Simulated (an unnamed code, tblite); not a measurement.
Species of one formula, C₇H₁₆B₉Co (singlet), each relaxed with r2SCAN-D4/def2-SVP in the unnamed code.

The xTB rows come from tblite. Correlated methods freeze 21 core orbitals; core or outer-core shells of Co are correlated, in sets that lack core-valence functions. Single mean-field runs in def2-TZVP are fitted with def2-universal-jkfit.

Run but left out: HF/STO-3G, HF/def2-TZVP (A: restricted singlet, unstable in another Hartree–Fock run and untested here); HF/def2-SVP, MP2/def2-SVP, CCSD/def2-SVP, CCSD(T)/def2-SVP (A: restricted singlet, unstable towards broken spin symmetry).

A: The restricted singlet is unstable towards broken spin symmetry in Hartree–Fock (as tested in another run); at PBE-D4/def2-SVP, PBE-D4/def2-TZVP, r2SCAN-D4/def2-TZVP, PBE0-D4/def2-SVP and others this wasn't settled. B: The restricted singlet is unstable towards broken spin symmetry in Hartree–Fock (as tested in another run); at PBE-D4/def2-SVP, PBE-D4/def2-TZVP, r2SCAN-D4/def2-TZVP, PBE0-D4/def2-SVP and others this wasn't settled.

Other spin states weren't relaxed.

A:

```xyz
33

B     2.234    1.481    0.656
B     0.734    1.555    1.621
B     1.716    0.074    1.624
B     1.760    1.164   -1.043
B    -0.055   -0.034    1.513
B     2.363   -0.158   -0.008
B    -0.021    1.077   -1.109
B     0.986   -0.442   -1.107
B     0.776    2.237   -0.012
C    -1.950   -1.287   -1.841
C    -2.759   -0.445   -1.019
C    -2.817   -1.020    0.293
C    -2.030   -2.205    0.287
C    -1.483   -2.364   -1.029
C     0.967   -0.972    0.512
C    -0.519    1.270    0.509
Co   -0.874   -0.580   -0.250
H    -1.674   -1.098   -2.878
H    -3.214    0.497   -1.326
H    -3.318   -0.589    1.160
H    -1.822   -2.839    1.149
H    -0.792   -3.146   -1.345
H     1.095   -2.034    0.737
H    -1.448    1.802    0.731
H     3.203    2.124    0.952
H     0.524    2.238    2.585
H     2.262   -0.383    2.589
H     2.391    1.581   -1.976
H    -0.687   -0.451    2.446
H     3.373   -0.781   -0.181
H    -0.660    1.519   -2.028
H     1.145   -1.205   -2.024
H     0.595    3.411   -0.188
```

B:

Cartesian coordinates in Å:
```
B 0.975 0.853 -0.855
B 1.966 0.576 1.850
B 1.457 1.755 0.613
B 0.363 1.337 1.937
B 1.761 -1.059 1.166
B 0.529 -0.392 2.269
B 1.179 -0.912 -0.522
B 0.036 -1.318 0.819
B 2.342 0.284 0.130
C -1.511 -1.726 -1.854
C -1.051 -0.650 -2.678
C -1.810 0.515 -2.344
C -2.737 0.161 -1.316
C -2.552 -1.222 -1.013
C -0.690 0.177 1.245
C -0.165 1.391 0.309
Co -0.779 -0.215 -0.716
H -1.099 -2.734 -1.830
H -0.228 -0.696 -3.391
H -1.660 1.511 -2.760
H -3.429 0.840 -0.817
H -3.068 -1.785 -0.235
H -1.701 0.252 1.653
H 1.087 1.439 -1.900
H 2.802 0.846 2.668
H 1.814 2.895 0.507
H -0.101 2.130 2.705
H 2.462 -1.975 1.504
H -0.848 2.226 0.130
H 0.217 -0.796 3.354
H 1.522 -1.708 -1.360
H -0.551 -2.349 1.021
H 3.467 0.349 -0.288
```

Q: Estimate their order by electronic energy at PBE0-D4/def2-TZVP, counted from the lowest.

A: A (0.00) < B (0.67), in eV.

Q: Do the other levels pick the same lowest one?

A: All that were run do. Energies above each level's lowest (eV):

```
              level     A     B
           GFN1-xTB  0.00  0.29
           GFN2-xTB  0.00  0.49
    PBE-D4/def2-SVP  0.00  0.63
   PBE-D4/def2-TZVP  0.00  0.61
r2SCAN-D4/def2-TZVP  0.00  0.64
   PBE0-D4/def2-SVP  0.00  0.70
  PBE0-D4/def2-TZVP  0.00  0.67
   RPA@PBE/def2-SVP  0.00  0.68
```
Point groups (tolerance 0.1 Å): A Cs, B Cs.

Time and hardware: timed runs behind this (inputs of 33 atoms), wall time each, on 2 threads of AMD EPYC 7R13, plus one NVIDIA H100 GPU: PBE-D4/def2-SVP single point in the unnamed code (2 runs), 3.9 to 6.5 s each on one NVIDIA H100 GPU, with 2 threads; PBE0-D4/def2-SVP single point in the unnamed code (2 runs), 4.2 to 8.5 s each on one NVIDIA H100 GPU, with 2 threads; PBE0-D4/def2-TZVP single point in the unnamed code (2 runs), 8 to 9 s each on one NVIDIA H100 GPU, with 2 threads; r2SCAN-D4/def2-TZVP single point in the unnamed code (2 runs), 8.5 to 9 s each on one NVIDIA H100 GPU, with 2 threads; PBE-D4/def2-TZVP single point in the unnamed code (2 runs), 9 s each on one NVIDIA H100 GPU, with 2 threads. Each time covers all that its run computed. The hosts and some GPUs were shared, and the unnamed code was a development build.
